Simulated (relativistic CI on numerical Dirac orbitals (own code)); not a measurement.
A reference radial Dirac CI calculation of Ra²⁺ gave the lowest total energy -24973.15023 Ha in 25 SCF steps, from this input:

```
atom Ra  Z=88  charge=2  electrons=86
nucleus A=226  rms_radius_fm=5.7211
hamiltonian dirac-coulomb  breit=on  qed=on  c_scale=1
orbitals kli  potential=per-configuration
slater_scale 1
correlation none
mixing on
grid step=0.0125 r_max=86.5
scf mixing=0.4 start=green max_iterations=150 tolerance=2e-08 node_fill=0.05
configurations
  [Xe] 4f14 5d10 6s2 6p6
  [Xe] 4f14 5d10 6s2 6p5 6d
end
```

One setting was then changed (and the iteration limit cut to 64), and the output read:

```
SCF 1: [Xe] 4f14 5d10 6s2 6p6
 iter      energy (Ha)   residual   last orbital (Ha)
    1    -24987.335338   3.46e+00     -1.87829
    2    -25025.745969   1.14e+00     -1.16932
    3    -25025.691798   3.55e-01     -1.01050
    4    -25026.367310   1.62e-01     -1.05858
    5    -25025.989498   3.19e-02     -1.03541
    6    -25025.883825   1.14e-02     -1.02578
    7    -25025.922710   1.89e-03     -1.02941
    8    -25025.917407   8.54e-05     -1.02904
    9    -25025.917184   6.88e-06     -1.02903
   10    -25025.917134   6.50e-06     -1.02903
   11    -25025.917157   1.68e-06     -1.02903
   12    -25025.917153   1.83e-08     -1.02903
SCF 2: [Xe] 4f14 5d10 6s2 6p5 6d
 iter      energy (Ha)   residual   last orbital (Ha)
    1    -24987.151613   3.45e+00     -0.91490
    2    -25025.092537   1.14e+00     -0.56134
    3    -25025.067830   3.57e-01     -0.49778
    4    -25025.673390   1.56e-01     -0.51173
    5    -25025.362345   4.22e-02     -0.50327
    6    -25025.232943   1.02e-02     -0.49771
    7    -25025.264200   3.31e-04     -0.49897
    8    -25025.263743   1.88e-04     -0.49893
    9    -25025.263071   4.29e-05     -0.49891
   10    -25025.263191   1.47e-06     -0.49892
   11    -25025.263185   1.00e-06     -0.49892
   12    -25025.263188   9.40e-09     -0.49892
orbital energies (Ha): 5s -8.8422  5p1/2 -6.9263  5p3/2 -5.5795  5d3/2 -2.8479  5d5/2 -2.6653  6s -1.6934  6p1/2 -1.2103  6p3/2 -1.0290
configuration averages (Ha): Dirac-Coulomb, Breit, QED
  6p6                         -25025.917153   31.617040   22.201506
  6p5 6d                      -25025.263188   31.615740   22.201455
levels: no., configuration, term, J, E (cm-1), weight
   1 6p6                    1S   0                0.0  1.00
   2 6p5 6d                 3P*  0           113368.7  1.00
   3 6p5 6d                 3P*  1           116284.5  0.85
   4 6p5 6d                 3F*  4           120823.6  1.00
   5 6p5 6d                 3P*  2           121254.1  0.55
   6 6p5 6d                 3F*  3           121397.7  0.61
   7 6p5 6d                 1D*  2           124842.6  0.55
   8 6p5 6d                 3D*  3           128435.6  0.64
   9 6p5 6d                 3D*  1           143824.6  0.56
  10 6p5 6d                 3F*  2           176638.2  0.70
  11 6p5 6d                 3D*  2           179953.6  0.42
  12 6p5 6d                 3F*  3           181514.5  0.39
  13 6p5 6d                 1P*  1           193314.4  0.63
lowest total energy -24972.098608 Ha
end: converged
```

(1) Which setting was changed?
A. node fill of the KLI weights
B. Breit term
C. speed of light
D. start potential

Results:

(1) A. The node fill of the KLI weights 5. This setting is bad on purpose; its numbers may not be properties of the ion.
